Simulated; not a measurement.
Reactions of CH₅BS (`BSC`).

Computed with an electronic-structure code on PBE0-D4/def2-TZVP structures; ΔE is electronic, products minus reactants. CCSD(T)/CBS is the MP2 limit (def2-TZVPP, def2-QZVPP) plus CCSD(T) − MP2 in def2-TZVPP, frozen cores. This one scheme is used for every species. DFT in def2-TZVPP. B3LYP here is the variant with VWN-RPA as its local correlation; programs differ in this. Elements past krypton have def2 core potentials. For Ge, Te outer-core shells are correlated without core-valence functions, which leaves a few kJ/mol of doubt a bond. Scalar relativity is left out up to krypton. Each species was taken in one conformer, which may not be the lowest.

| reaction | MP2/CBS(def2) (kcal/mol) | B3LYP-D4 (kcal/mol) | CCSD/CBS(def2) (kcal/mol) |
| --- | --- | --- | --- |
| `BSC` + `C[O][AlH][NH2]` → `B[NH][AlH][O]C` + CH₃SH | -3.4 | -3.5 | -4.1 |
| `BSC` + `CC(C)[Si]O` → `BC(C)C` + `CS[Si]O` | -4.4 | -4.1 | -4.3 |
| `BSC` + `OC1N[SiH2]1` → `CN1[SiH2]C1O` + `BS` | 3.5 | 2.1 | 3.1 |
| `BSC` + `Cl[Si](Cl)(Cl)[GeH3]` → `CS[BH][GeH3]` + `Cl[SiH](Cl)Cl` | 3.8 | 5.4 | 3.5 |
| `BSC` + `N[SiH](N)S` → `CN[SiH](N)S` + `BS` | 9.4 | 7.7 | 8.1 |
| `BSC` + `C[SiH2]B[SiH3]` → `CSB[SiH3]` + `B[SiH2]C` | -0.2 | 0.6 | 0.3 |
| `BSC` + `FC([SiH3])[TeH]` → `CSB[TeH]` + `FC[SiH3]` | -22.1 | -20.6 | -21.4 |
| `BSC` + `N=CO` → `BOC=N` + CH₃SH | -0.1 | -1.2 | -2.0 |
| `BSC` + `C=CCC(C)C` → `BCC(C)C` + `C=CSC` | 25.6 | 24.8 | 25.2 |
| `BSC` + `N=CO` → `BN=CO` + CH₃SH | 1.0 | -2.0 | 0.5 |

(1) Give the CCSD(T)/CBS values in the same order. (Best estimate.)

Largest T1 diagnostic: 0.015, for `BN=CO`.

## Answers

(1) The program gave: -4.1, -3.7, 3.3, 3.5, 8.4, 0.2, -21.1, -1.0, 25.7, 0.9 kcal/mol.

Wall times of runs on species here (5 to 18 atoms): PBE0-D4/def2-TZVPP single point (27 runs), 0.35 to 6 s each on 2 to 4 threads, plus one NVIDIA H100 GPU for one of the runs; PBE0-D4/def2-TZVP vibrational analysis (19 runs), 7.5 s to 5.3 min each on 2 to 4 threads. They ran on various AMD EPYC, Arm Neoverse and Intel Xeon processors (where recorded). Some hosts and some GPUs were shared, so the times are rough. The program was a development build.
